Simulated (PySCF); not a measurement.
## Mayer bond orders and bond lengths

Compound: Cu(AsH3)(CN), CH₃AsCuN (singlet state).
Structure used (PBE0-D3(BJ)/def2-SVP), in Å, numbered top down from 1:
```
atom  x, y, z in Å
Cu1   -0.0003   -0.0027   -0.9360
As2   -0.0076   -0.0288    1.3707
H3     0.5402   -1.2230    2.1112
H4    -1.3155    0.0924    2.1120
H5     0.7511    1.0416    2.1148
C6     0.0123    0.0445   -2.8042
N7     0.0197    0.0760   -3.9684
```

Bond orders from the PBE0/pcSseg-1 (pcSseg-2 on Cu) density (PySCF). Isolated species at its PBE0-D3(BJ)/def2-SVP geometry, gas phase. The calculation is non-relativistic, for arsenic too.

(1) Give the Mayer order of every bond, beside its length.

(2) Sum the orders of all bonds at each heavy atom with more than one neighbour.

Results:

(1) 
```csv
bond,length (Å),Mayer order
Cu1–As2,2.307,0.669
Cu1–C6,1.869,0.880
As2–H3,1.508,0.937
As2–H4,1.508,0.938
As2–H5,1.508,0.938
C6–N7,1.165,2.984
```

(2) Cu1 1.549, As2 3.482, C6 3.864. Orders between atoms that aren't bonded are not in these sums.

For a closed shell the Mayer order of atoms A and B is Σ (PS)μν (PS)νμ over the basis functions μ on A and ν on B, with P the density and S the overlap matrix.

These values come from a run that also computed NMR shieldings. Time: 18 s wall. Hardware: one thread of an Arm Neoverse V2, no GPU (shared host).
